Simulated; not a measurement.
All-electron atom: the rubidium ion Rb4+ in [Ar] 3d10 4s2 4p2 4d1 (not the ground configuration). Calculated with a radial shooting solver on a logarithmic mesh with Libxc functionals: scalar-relativistic Kohn-Sham, SCAN, spin-unpolarised, spherical densities, finite nucleus; meta-GGA in the generalised Kohn-Sham scheme; Fermi nuclear charge, rms radius 4.2036 fm.

Unscreened Slater integrals over Kohn-Sham orbitals (hartree).

\begin{tabular}{lr}
integral & value \\ \hline
F0(4d,4d) & 0.46157 \\
F2(4d,4d) & 0.24040 \\
F4(4d,4d) & 0.15996 \\
F0(4d,4p) & 0.51467 \\
F2(4d,4p) & 0.25688 \\
G1(4d,4p) & 0.31600 \\
G3(4d,4p) & 0.19490 \\
F0(4d,4s) & 0.53232 \\
G2(4d,4s) & 0.22257 \\
F0(4d,3d) & 0.61434 \\
F2(4d,3d) & 0.11124 \\
F4(4d,3d) & 0.048228 \\
G0(4d,3d) & 0.039465 \\
G2(4d,3d) & 0.042563 \\
G4(4d,3d) & 0.031539 \\
F0(4p,4p) & 0.59700 \\
F2(4p,4p) & 0.31791 \\
F0(4p,4s) & 0.62731 \\
G1(4p,4s) & 0.42664 \\
F0(4p,3d) & 0.76784 \\
F2(4p,3d) & 0.17709 \\
G1(4p,3d) & 0.059419 \\
G3(4p,3d) & 0.056215 \\
F0(4s,4s) & 0.66393 \\
F0(4s,3d) & 0.84070 \\
G2(4s,3d) & 0.073993 \\
F0(3d,3d) & 1.7521 \\
F2(3d,3d) & 0.84877 \\
F4(3d,3d) & 0.53612 \\
\end{tabular}

Derived for the open shells (J is the average intra-shell exchange parameter used in DFT+U). 4p: J = F2/5 = 0.06358 hartree. 4d: Racah B = F2/49 - 5 F4/441 = 0.003093 hartree, C = 35 F4/441 = 0.01270 hartree, C/B = 4.11, F4/F2 = 0.665, J = (F2 + F4)/14 = 0.02860 hartree.

The run behind this took 0.11 s of wall time on one thread (processor not recorded).
